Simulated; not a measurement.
GeCl(vinyl)3 (C₆H₉ClGe), relaxed as a singlet with RKS B3LYP-D4/def2-SVP, starting from the GFN2-xTB geometry. Force threshold 0.02 eV/Å.

Start:

| atom | x (Å) | y (Å) | z (Å) |
| --- | --- | --- | --- |
| Ge1 | -0.018 | -0.045 | 0.057 |
| Cl2 | -0.467 | -1.490 | 1.545 |
| C3 | -1.710 | 0.792 | -0.538 |
| C4 | -2.905 | 0.472 | -0.077 |
| H5 | -1.617 | 1.560 | -1.294 |
| H6 | -3.029 | -0.290 | 0.676 |
| H7 | -3.810 | 0.949 | -0.425 |
| C8 | 0.871 | -0.960 | -1.457 |
| C9 | 1.109 | -2.258 | -1.510 |
| H10 | 1.169 | -0.327 | -2.282 |
| H11 | 0.824 | -2.913 | -0.702 |
| H12 | 1.597 | -2.726 | -2.353 |
| C13 | 1.187 | 1.314 | 0.845 |
| C14 | 1.647 | 1.278 | 2.083 |
| H15 | 1.469 | 2.130 | 0.193 |
| H16 | 1.381 | 0.478 | 2.756 |
| H17 | 2.303 | 2.038 | 2.482 |

```tsv
step	energy (eV)	largest force component (eV/Å)	SCF passes
1	-75395.7154	1.667	17
2	-75395.8423	0.442	21
3	-75395.8486	0.186	20
4	-75395.8491	0.181	15
5 (rejected)	-75395.8469	0.263	20
6	-75395.8526	0.018	21
```

Force components are those of the run's own axes.

End:

```xyz
17

Ge    0.001    0.006   -0.002
Cl   -0.464   -1.492    1.537
C    -1.688    0.805   -0.552
C    -2.877    0.456   -0.053
H    -1.634    1.588   -1.320
H    -2.971   -0.321    0.714
H    -3.806    0.930   -0.389
C     0.867   -0.934   -1.471
C     1.099   -2.251   -1.483
H     1.176   -0.325   -2.332
H     0.807   -2.891   -0.644
H     1.589   -2.743   -2.330
C     1.187    1.317    0.815
C     1.614    1.252    2.080
H     1.512    2.151    0.179
H     1.310    0.439    2.747
H     2.279    2.013    2.505
```

By distances, no bond broke or formed. The bond that changes most is Ge1–Cl2, from 2.12 to 2.20 Å (atoms count from 1).

No frequencies were taken in this run, so the end may be a saddle point.

It took 86 s on 4 threads of Intel Xeon on a shared host.
